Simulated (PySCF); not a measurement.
C2H6BP: core ionisation energies

Compound: C2H6BP.
Cartesian coordinates in Å at the PBE0-D3(BJ)/def2-SVP level; atoms count from 1:
```
atom  x, y, z in Å
C1     2.3781   -0.4679    0.0837
C2     1.3593    0.1943    0.1783
B3     0.0130    0.9740    0.2742
P4    -1.3120   -0.3659   -0.2322
H5     3.2932   -1.0260    0.0109
H6    -0.3375    1.3026    1.3970
H7    -0.1535    1.8571   -0.5529
H8    -2.6766    0.0144   -0.2531
H9    -1.1743   -0.9411   -1.5174
H10   -1.3720   -1.5322    0.5666
```

Computed with PySCF, delta-SCF UKS SCAN, pcX-2 on the ionised atom, pcseg-1 elsewhere, spin-free X2C. Vertical ΔSCF values, vacuum level as zero.

Task: What binding energy does each computed site have?

Result: 
```
atom(s)                     environment    level  binding energy (eV)  2p1/2 (eV)  above the level's lowest (eV)  count
     C1          terminal alkyne carbon     C 1s               289.39           –                           0.00      1
     C2                   alkyne carbon     C 1s               289.61           –                          +0.22      1
     B3           four-coordinate boron     B 1s               194.51           –                           0.00      1
     P4  phosphorus bonded to B and 3 H  P 2p3/2               138.39      139.28                           0.00      1
     P4  phosphorus bonded to B and 3 H     P 1s              2152.00           –                           0.00      1
```

The 2 C 1s values lie within 0.22 eV of each other; Gaussian lines of 0.5 eV full width would blend them into one maximum.

Task: Give the binding energy of B 1s of B3 in hartree and in kJ/mol.

Result: 194.51 eV = 7.1481 Eh = 18767 kJ/mol.

The unrestricted hole states depart most from a pure doublet (⟨S²⟩ = 0.75; over 0.85 named) for C 1s of C2 (0.88), which makes this value less certain. The 2p values aren't plain energy differences: one relaxed spin-free 2p hole is combined with a matrix within the shell (ground-state 2p orbital-energy differences and spin–orbit coupling). 2p3/2, the mean of its two sublevels, lies a third of the splitting below the shell's mean and 2p1/2 two thirds above it; the statistical areas are 2:1. 2p1/2 minus 2p3/2 (ligand field included): P 0.89 eV. Geometry: PBE0-D3(BJ)/def2-SVP; no solvent, vibrations or thermal averaging.

The PySCF run behind this (10 atoms in its input) took 19 s of wall time on one thread (processor not recorded).
